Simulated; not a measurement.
A set of 12 reactions (substitution), with CCSD(T)/CBS values in kJ/mol:

| reaction | ΔE |
| --- | --- |
| `NCCCF` + NH₃ → `NCN` + `CCF` | 21.3 |
| `FC(F)(F)CC(Cl)Cl` + H₂Se → `FC(F)(F)[SeH]` + `CC(Cl)Cl` | 33.8 |
| `CC(C)COC(=O)CCCl` + `CCCCO` → `CCCCOC(=O)CCCl` + `CC(C)CO` | -3.2 |
| `NC/N=C/S` + H₂Se → `NC[SeH]` + `N=CS` | 7.0 |
| `[CH3][AlH][N]([SiH3])[SiH3]` + `BN[SiH2]F` → `BN(C)[SiH2]F` + `[AlH2][N]([SiH3])[SiH3]` | 81.1 |
| `C[CH2][SnH3]` + `[NH2][GeH2][F]` → `C[NH][GeH2][F]` + `[CH3][SnH3]` | 29.3 |
| `CCCCCCCC=O` + `OCF` → `CCCOCF` + `CCCCC=O` | 32.0 |
| `NC1(F)C=C1` + H–F → `FC1(F)C=C1` + NH₃ | 14.6 |
| `CC(=O)C1CC1` + HI → `CC(=O)I` + `C1CC1` | 10.6 |
| `CC[BH][AlH][CH3]` + `OC(F)F` → `CCOC(F)F` + `[BH2][AlH][CH3]` | 71.7 |
| `C=C[CH2][GaH][Cl]` + `N[SiH3]` → `C=CCN[SiH3]` + `[Cl][GaH2]` | 75.1 |
| `CC1=C(F)C1C` + `CNC=O` → `CN(C)C=O` + `CC1=C(F)C1` | 27.5 |

Isolated molecules relaxed with PBE0-D4/def2-TZVP; ΔE leaves out vibrations. CCSD(T)/CBS is the MP2 limit (def2-TZVPP, def2-QZVPP) plus CCSD(T) − MP2 in def2-TZVPP, frozen cores. This one scheme is used for every species. DFT in def2-TZVPP. def2 core potentials past Kr. For Ga, Ge, I, Se, Sn outer-core shells are correlated without core-valence functions, which leaves a few kJ/mol of doubt a bond. Scalar relativity is left out up to krypton. Each species was taken in one conformer, which may not be the lowest.

(1) Give the mean, mean absolute and largest difference (level minus CCSD(T)/CBS, kJ/mol) for: PBE-D4, r2SCAN-D4, PBE0-D4, ωB97M-V, B2PLYP, PBE, r2SCAN, PBE0, MP2/def2-TZVPP, CCSD(T)/def2-TZVPP, MP2/def2-QZVPP, SCS-MP2/def2-QZVPP, HF/CBS(def2), MP2/CBS(def2). (Estimate.)

The largest T1 diagnostic in the set is 0.015, for `CNC=O` (customary mark 0.02).

CCSD(T)/CBS is a level of theory with its own doubt, and the functionals carry their triple-zeta basis error, so these figures describe this set and don't rank the functionals.

Answers

(1) The calculation gave: 
| level | mean | mean absolute | largest |
| --- | --- | --- | --- |
| PBE-D4 | -4.5 | 5.5 | -14.8 |
| r2SCAN-D4 | -3.3 | 4.5 | -13.1 |
| PBE0-D4 | -1.9 | 2.9 | -6.4 |
| ωB97M-V | -1.9 | 3.4 | -9.1 |
| B2PLYP | -3.9 | 4.3 | -8.6 |
| PBE | -5.6 | 6.4 | -16.9 |
| r2SCAN | -3.8 | 4.9 | -13.9 |
| PBE0 | -2.9 | 3.8 | -9.1 |
| MP2/def2-TZVPP | 1.2 | 1.9 | 4.5 |
| CCSD(T)/def2-TZVPP | -0.8 | 2.4 | 5.0 |
| MP2/def2-QZVPP | 1.6 | 3.1 | 6.0 |
| SCS-MP2/def2-QZVPP | -1.0 | 1.4 | -3.9 |
| HF/CBS(def2) | -5.0 | 10.5 | -22.5 |
| MP2/CBS(def2) | 2.1 | 4.1 | 8.1 |

Wall-clock times of runs on species here (2 to 25 atoms): PBE-D4/def2-TZVPP single point (46 runs), 0.2 to 15 s each on 2 to 4 threads, plus one NVIDIA H100 GPU for 7 of the runs; B97M-V/def2-TZVPP single point (38 runs), 0.45 to 13 s each on 2 to 4 threads, plus one NVIDIA H100 GPU for 4 of the runs; MP2/def2-QZVPP single point (38 runs), 4.3 to 49 s each on 2 to 4 threads, plus one NVIDIA H100 GPU for 7 of the runs; PBE0-D4/def2-TZVP vibrational analysis (35 runs), 1.2 s to 4.2 min each on 2 to 4 threads, plus one NVIDIA H100 GPU for one of the runs. They ran on various AMD EPYC, Arm Neoverse and Intel Xeon processors (where recorded). Some hosts and some GPUs were shared, and the program was a development build.
